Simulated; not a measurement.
Saddle point of C₂H₁₁NSi, singlet (CH₆Si ([CH3][SiH3]) + CH₅N ([CH3][NH2]) → C₂H₉NSi (CN[SiH2]C) + H₂; bonds formed: Si1–N7, H2–H6; bonds broken: Si1–H2, H6–N7), PBE0-D4/def2-TZVP structure:

Si1  (-0.592, -0.465, 0.373)
H2  (0.606, 0.552, 1.497)
H3  (-1.254, -1.165, -0.804)
H4  (-0.111, -1.628, 1.158)
C5  (-1.947, 0.650, 1.016)
H6  (0.928, 0.798, 0.401)
N7  (0.713, 0.361, -0.685)
C8  (1.781, -0.514, -1.160)
H9  (-2.934, 0.262, 0.751)
H10  (-1.845, 1.643, 0.568)
H11  (-1.870, 0.775, 2.096)
H12  (0.342, 0.959, -1.417)
H13  (1.387, -1.325, -1.777)
H14  (2.521, 0.047, -1.732)
H15  (2.276, -0.949, -0.287)
(Å)

Energies are electronic, without zero-point energy. Barriers and step energies count from the start structure reached by relaxing down the imaginary mode; all methods use the PBE0-D4 structures, on which another method's saddle can fall below an end. Computed with an electronic-structure code (basis: def2-TZVPP, with def2-QZVPP for the basis limit); correlated methods freeze the cores. B3LYP uses VWN-RPA correlation. Extrapolation: Hartree–Fock as exp(−7.88 √X), correlation as X^−2.97.

| method | barrier (eV) | step energy (eV) |
| --- | --- | --- |
| SPW92 | 1.172 | -0.173 |
| PBE-D4 | 1.519 | -0.176 |
| BLYP-D4 | 1.697 | -0.222 |
| r2SCAN-D4 | 1.627 | -0.218 |
| B97M-V | 1.707 | -0.156 |
| PBE0-D4 | 1.653 | -0.166 |
| B3LYP-D4 | 1.800 | -0.203 |
| r2SCAN0-D4 | ? | -0.200 |
| BHLYP-D4 | 1.975 | -0.184 |
| CAM-B3LYP-D4 | 1.841 | -0.193 |
| wB97X-V | 1.849 | -0.176 |
| wB97M-V | 1.800 | -0.189 |
| B2PLYP | ? | -0.201 |
| PBE-QIDH | ? | -0.196 |
| RPA on PBE | 1.909 | -0.163 |
| HF | 2.484 | -0.116 |
| MP2 | 1.805 | -0.263 |
| CCSD | 1.978 | -0.162 |
| CCSD(T) | 1.877 | -0.184 |

(1) Fill in the withheld barriers. (Judge from chemistry; the value comes from the calculation.)

No T1 diagnostic of these runs exceeds 0.011.

Results:

(1) By the calculation: r2SCAN0-D4 1.721; PBE-QIDH 1.772; B2PLYP 1.884 eV. Each is the energy of the saddle less that of the start structure, by the same method.

For comparison, the barrier by CCSD(T) at an estimated basis limit (MP2 extrapolated from triple and quadruple zeta, plus CCSD(T) − MP2 in triple zeta) is 1.842 eV.

Labels in which every atom is bracketed show which atoms are joined, not bond orders.

For scale, one of the runs: CCSD(T)/def2-TZVPP, 289 basis functions, launched by `dft run in.yaml --threads 8 --pin off --events-out ev --progress --plain --max-ram 19148MiB`. Hardware: 8 CPU threads of an Intel Xeon, shared host. Wall time 2.3 min; peak host memory 9 GiB.
